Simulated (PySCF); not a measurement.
**Computed structure and properties of Gd(Cp)H2**

System: Gd(Cp)H2 (singlet in the valence; each metal's 4f electrons, 7 of them, lie in its core potential, out of spins and levels); start: displaced along the imaginary mode (C1). Method: PySCF 2.14.0, RKS PBE0, Gd lcecp-1-SVP with ECP53, C def2-SVP, H def2-SVP; non-relativistic Hamiltonian with scalar-relativistic core potentials where named; density fitting; no spin-orbit coupling.

Input of the relaxation:

```python
mol = gto.M(atom='''
Gd    -0.00104     0.00535    -0.68745
C      1.16924     0.30582     1.72670
C      0.06511     1.19689     1.71863
C     -1.12573     0.42429     1.73049
C     -0.75810    -0.93961     1.71562
C      0.66170    -1.01276     1.71144
H      2.22339     0.58449     1.73993
H      0.12191     2.28643     1.76857
H     -2.14559     0.81040     1.74902
H     -1.44671    -1.78573     1.73468
H      1.25911    -1.92577     1.72942
H      1.78557    -0.25678    -1.70690
H     -1.78007    -0.24868    -1.72535''',
    basis={'Gd': 'lcecp-1-SVP', 'C': 'def2-SVP', 'H': 'def2-SVP'},
    ecp={'Gd': 'lcecp-1-SVP'},
    charge=0, spin=0)
mf = dft.RKS(mol, xc='PBE0')
mf.grids.atom_grid = (50, 194)  # f atoms: unpruned, at least (60, 302)
mf = mf.density_fit()  # fitting sets: Gd AutoAux, C def2-universal-JKFIT, H def2-universal-JKFIT
mf.conv_tol = 1e-08; mf.max_cycle = 55
mf.kernel(dm0)  # dm0: converged density of the start geometry
# quasi-Newton relaxation in Cartesian coordinates to a largest gradient under 0.00045 Eh/bohr, steps kept in the point group
```

Run from Python with OMP_NUM_THREADS=4; the lines above give its settings. Where DIIS fails, smearing, a level shift and second-order steps follow.
It took 2.5 min on 4 threads of Intel(R) Xeon(R) Processor @ 2.70GHz (shared host), from the converged density of the start.

Course of the relaxation:

| step | energy above end (eV) | largest force component within the symmetry (eV/Å) |
| --- | --- | --- |
| 0 | 0.0410 | 0.143 |
| 1 | 0.0392 | 0.105 |
| 2 | 0.0351 | 0.071 |
| 3 | 0.0322 | 0.100 |
| 4 | 0.0287 | 0.112 |
| 5 | 0.0240 | 0.115 |
| 6 | 0.0183 | 0.119 |
| 7 | 0.0123 | 0.119 |
| 8 | 0.0059 | 0.101 |
| 9 | 0.0044 | 0.135 |
| 10 | 0.0029 | 0.078 |
| 11 | 0.0008 | 0.025 |
| 12 | 0.0001 | 0.017 |
| 13 | 0.0000 | 0.012 |
| 14 | 0.0000 | 0.008 |

Relaxed geometry (C1):

```xyz
13

Gd   -0.0025    0.2374   -0.6952
C     1.1674    0.3418    1.7112
C     0.0671    1.2312    1.8013
C    -1.1230    0.4640    1.7247
C    -0.7595   -0.8951    1.5798
C     0.6583   -0.9698    1.5703
H     2.2229    0.6138    1.7474
H     0.1259    2.3105    1.9574
H    -2.1430    0.8472    1.7777
H    -1.4501   -1.7343    1.4984
H     1.2555   -1.8773    1.4788
H     1.7093   -0.5488   -1.4702
H    -1.6997   -0.5763   -1.4769
```

```json
{"contact": "Gd1–C6 (Cp)", "Å": "2.651"}
{"contact": "Gd1–H12 (H)", "Å": "2.037"}
{"contact": "Gd1–H13 (H)", "Å": "2.038"}
```

On the finer grid (75, 302):

```
HOMO                                                          : -6.35 eV
LUMO                                                          : -1.74 eV
Dipole about the centre of mass                               : 4.15 D
Set of Mulliken populations of Gd1 outside the core potential : s 2.56, p 6.40, d 1.29, f 0.03
D3(BJ) dispersion energy (not in the energies)                : -0.313 eV
```

```csv
atom,Mulliken (e),Löwdin (e),spin (e)
Gd1,0.72,0.44,0.00
C2,-0.08,-0.05,0.00
C3,-0.17,-0.09,0.00
C4,-0.09,-0.06,0.00
C5,-0.10,-0.05,0.00
C6,-0.11,-0.06,0.00
H7,0.06,0.06,0.00
H8,0.05,0.05,0.00
H9,0.06,0.06,0.00
H10,0.07,0.06,0.00
H11,0.07,0.06,0.00
H12,-0.24,-0.20,0.00
H13,-0.24,-0.21,0.00
```

The 4f levels lie in the core potential and are missing. Their spin isn't counted.

No frequency check is given here.

Taking off one Cp (charge -1, singlet; the rest: singlet) in vacuum, both parts rigid, costs 9.07 eV; the small basis without counterpoise inflates it. Most of it is the attraction of opposite charges; other ways to part are cheaper, and one spin state was tried for the rest.

Rigid scan of Cp along the line from its metal, all other atoms held (where the atom bridges, its other bond changes as well):

| distance to the ring centre (Å) | energy (eV) |
| --- | --- |
| 2.09 | 0.778 |
| 2.19 | 0.307 |
| 2.29 | 0.068 |
| 2.39 | 0.000 |
| 2.49 | 0.054 |
| 2.59 | 0.193 |
| 2.79 | 0.627 |
| 3.09 | 1.431 |
| 3.49 | 2.476 |
| 3.99 | 3.537 |

Taking off one H (charge -1, singlet; the rest: singlet) in vacuum, both parts rigid, costs 8.92 eV; the small basis without counterpoise inflates it. Most of it is the attraction of opposite charges; other ways to part are cheaper, and one spin state was tried for the rest.

Rigid scan of H along the line from its metal, all other atoms held (where the atom bridges, its other bond changes as well):

(distance to H12 (Å), energy (eV)): (1.74, 0.469), (1.84, 0.186), (1.94, 0.042), (2.04, 0.000), (2.14, 0.033), (2.24, 0.119), (2.44, 0.393), (2.74, 0.915), (3.14, 1.624), (3.64, 2.399)

One start shape was tried, so this needn't be the lowest isomer.

An lcecp potential fixes the number of 4f electrons, so in runs with it no electron can move into or out of that shell.
